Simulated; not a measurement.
A set of 12 reactions (redistribution), with CCSD(T)/CBS values in kJ/mol:

| reaction | ΔE |
| --- | --- |
| `[CH3][AlH][O][SiH2]O` + `[CH3][Al]([OH])[SiH3]` → `[CH3][AlH][O][SiH2][SiH3]` + `[CH3][Al]([OH])[OH]` | -17.7 |
| `ClC1BC1` + `BCBF` → `FB1CC1Cl` + `BCB` | 31.7 |
| `[CH2]1C[SiH2][AlH]1` + `OCBF` → `O[SiH]1C[CH2][AlH]1` + `CBF` | -187.2 |
| `[F][Ga]([F])[O][SiH3]` + `COC(O)[SeH]` → `[OH][Ga]([F])[O][SiH3]` + `COC(F)[SeH]` | 14.4 |
| `CCOB(F)Cl` + `CO[SiH](C)F` → `COB(F)Cl` + `CCO[SiH](C)F` | 4.4 |
| `OC[SiH2][SbH2]` + `COC[SiH2]O` → `OC[SiH2][SiH2]O` + `CO[CH2][SbH2]` | 64.9 |
| `O[SiH2][AlH2]` + `[SiH3]/C=C/[SiH3]` → `O[SiH2]/C=C/[SiH3]` + `[AlH2][SiH3]` | -19.3 |
| `C[SiH2]N[SiH2]O` + `CBC=S` → `O[SiH2]C=S` + `CBN[SiH2]C` | -46.4 |
| `[F][Ta]([F])([F])([F])[F]` + `F[SiH](Cl)[GeH3]` → `[F][Ta]([F])([F])([F])[Cl]` + `F[SiH](F)[GeH3]` | -10.9 |
| `B[SiH](F)CC` + `BN[SiH3]` → `B[SiH2]F` + `BN([SiH3])CC` | 62.3 |
| `[SiH3][Se]BCl` + `B[SiH](F)[SiH2]N` → `B[SiH](F)BCl` + `N[SiH2][Se][SiH3]` | 5.2 |
| `B[O][Al]([OH])[F]` + `FC([SiH3])Br` → `BC(F)Br` + `[OH][Al]([F])[O][SiH3]` | -11.1 |

Computed with an electronic-structure code on PBE0-D4/def2-TZVP structures; ΔE is electronic, products minus reactants. CCSD(T)/CBS adds triple-zeta CCSD(T) − MP2 to the extrapolated MP2 energy (def2 sets, frozen cores). This one scheme is used for every species. Double bonds are as drawn, so ΔE can hold a change between cis and trans. DFT in def2-TZVPP. B3LYP here is the variant with VWN-RPA as its local correlation; programs differ in this. def2 core potentials past Kr. For Br, Ga, Ge, Sb, Se, Ta outer-core shells are correlated without core-valence functions, which leaves a few kJ/mol of doubt a bond. Scalar relativity is left out up to krypton. One conformer a species, not always the lowest. Close contacts that the SMILES don't draw, and that count in the energies: Br···B 2.28 Å in `BC(F)Br`.

(1) Give the mean, mean absolute and largest difference (level minus CCSD(T)/CBS, kJ/mol) for: r2SCAN-D4, B3LYP-D4, ωB97X-V, ωB97M-V, PBE, r2SCAN, HF/def2-TZVPP, MP2/def2-TZVPP, CCSD(T)/def2-TZVPP, HF/def2-QZVPP, MP2/def2-QZVPP, SCS-MP2/def2-QZVPP, HF/CBS(def2), MP2/CBS(def2). (Best estimate.)

The largest T1 diagnostic in the set is 0.019, for `CBC=S` (customary mark 0.02).

CCSD(T)/CBS is a level of theory with its own doubt, and the functionals carry their triple-zeta basis error, so these figures describe this set and don't rank the functionals.

## Answers

(1) The program gave:
```
             level  mean  mean absolute  largest
         r2SCAN-D4   1.3            3.1      7.5
          B3LYP-D4   0.5            2.3      4.6
           ωB97X-V   1.4            2.3      7.7
           ωB97M-V   1.1            2.0      5.5
               PBE   2.8            4.7     16.2
            r2SCAN   1.5            3.1      7.8
     HF/def2-TZVPP   0.6            4.3     11.4
    MP2/def2-TZVPP  -0.1            2.4     -6.9
CCSD(T)/def2-TZVPP   0.1            1.6      3.2
     HF/def2-QZVPP   0.5            4.6     10.5
    MP2/def2-QZVPP  -0.2            2.6     -9.1
SCS-MP2/def2-QZVPP  -0.3            1.3     -5.1
      HF/CBS(def2)   0.4            4.6     10.4
     MP2/CBS(def2)  -0.2            2.8    -10.1
```

Wall-clock times of runs on species here (6 to 15 atoms): PBE0-D4/def2-TZVPP single point (48 runs), 1 to 7 s each on 2 to 4 threads, plus one NVIDIA H100 GPU for 2 of the runs; r2SCAN-D4/def2-TZVPP single point (48 runs), 1.7 to 11 s each on 2 to 4 threads, plus one NVIDIA H100 GPU for 2 of the runs; B97M-V/def2-TZVPP single point (36 runs), 2.7 to 22 s each on 2 to 4 threads; wB97M-V/def2-TZVPP single point (48 runs), 3.9 to 26 s each on 2 to 4 threads, plus one NVIDIA H100 GPU for 2 of the runs; PBE0-D4/def2-TZVP relaxation (48 runs), 5.5 s to 2.7 min each on 2 to 4 threads, plus one NVIDIA H100 GPU for 3 of the runs; CCSD(T)/def2-TZVPP single point (48 runs), 1.6 s to 24 min each on 2 to 4 threads, plus one NVIDIA H100 GPU for 4 of the runs. They ran on various AMD EPYC, Arm Neoverse and Intel Xeon processors (where recorded). Some hosts and some GPUs were shared with other jobs. The program was a development build.
